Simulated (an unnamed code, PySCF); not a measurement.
Molecule: BiF, net charge 0, triplet state. SMILES: [F][Bi]
Coordinates optimised at B3LYP-D3(BJ)/def2-TZVP (unnamed code):
```
Bi
F 1 2.0411
```
Charge 0, spin multiplicity 3.

Dipole moments at this geometry, in debye (magnitudes).

| level | program | dipole (D) |
|---|---|---|
| M06-L/def2-TZVPD | PySCF | 3.03 |
| r2SCAN/def2-TZVPD | unnamed code | 3.09 |
| r2SCAN0/def2-TZVPD | unnamed code | 3.32 |
| MN15/def2-TZVPD | PySCF | 3.40 |
| LC-wPBE/def2-TZVPD | unnamed code | 3.40 |
| CCSD(T)/def2-SVPD | unnamed code | 3.46 |
